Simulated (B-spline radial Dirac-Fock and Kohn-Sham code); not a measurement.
Form factor and incoherent scattering function of Am⁴⁶⁺

System: Am⁴⁶⁺ in the configuration [Kr] 4d10 4f3.

These are calculated numbers from an atomic code on a B-spline grid; the model is relativistic Hartree-Fock (Dirac-Fock) wave functions, averaged over the configuration. f₀ is the Fourier transform of the spherical electron density, S the Waller-Hartree incoherent function, and s = sin θ/λ.

```
s (Å⁻¹)      f₀       S
      0  49.000   0.000
   0.05  48.952   0.037
    0.1  48.807   0.149
   0.15  48.568   0.334
    0.2  48.236   0.589
   0.25  47.814   0.911
    0.3  47.306   1.296
   0.35  46.717   1.739
    0.4  46.051   2.235
   0.45  45.314   2.777
    0.5  44.511   3.361
    0.6  42.738   4.626
    0.7  40.786   5.984
    0.8  38.711   7.392
    0.9  36.570   8.814
      1  34.414  10.223
    1.1  32.291  11.600
    1.2  30.240  12.935
    1.4  26.473  15.459
    1.6  23.273  17.795
    1.8  20.677  19.963
      2  18.636  21.978
    2.5  15.273  26.353
      3  13.098  29.789
    3.5  11.216  32.443
      4   9.470  34.550
      5   6.809  37.755
      6   5.381  40.120
```

f₀ starts at the number of electrons, 49, and has fallen to half at s ≈ 1.52 Å⁻¹. The sum of ⟨r²⟩ over the electrons is 2.623 bohr².
